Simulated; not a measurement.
All-electron atom: the rubidium ion Rb4+ in [Ar] 3d10 4s2 4p3. All-electron calculation, Dirac Kohn-Sham, exchange-only B88, spin-unpolarised, spherical densities, finite nucleus; open shells fill j = l - 1/2 first; Fermi nuclear charge, rms radius 4.2036 fm. Program: a radial shooting solver on a logarithmic mesh with Libxc functionals.

Normalised radial functions P(r) = r R(r) (large component), r in bohr:

r,3p3/2,3d5/2
0.002982,0.0051,0.0000
0.003852,0.0083,0.0001
0.005016,0.0138,0.0001
0.006479,0.0222,0.0002
0.008437,0.0362,0.0005
0.0109,0.0574,0.0011
0.01419,0.0911,0.0023
0.01833,0.1402,0.0046
0.02387,0.2134,0.0095
0.03083,0.3113,0.0189
0.04015,0.4411,0.0374
0.05228,0.5913,0.0718
0.06753,0.7307,0.1307
0.08794,0.8167,0.2316
0.1136,0.7723,0.3826
0.1479,0.5193,0.6002
0.1911,0.0472,0.8592
0.2488,-0.5945,1.1308
0.3214,-1.1752,1.3261
0.4185,-1.4916,1.3757
0.5406,-1.4078,1.2403
0.7039,-1.0144,0.9496
0.9093,-0.5617,0.6131
1.184,-0.2213,0.3134
1.542,-0.0586,0.1212
1.991,-0.0100,0.0341
2.593,-0.0009,0.0058
3.35,0.0000,0.0006
4.362,0.0000,0.0000

3p3/2: eigenvalue -272.40 eV, 1 radial node at r = 0.195 bohr, <r> = 0.521 bohr, 90 % of the charge inside 0.793 bohr. 3d5/2: eigenvalue -153.88 eV, 0 radial nodes, <r> = 0.524 bohr, 90 % of the charge inside 0.853 bohr.

Run time: the calculation behind this took 0.14 s on one thread of Arm Neoverse N1. The host was shared, so the time is rough.
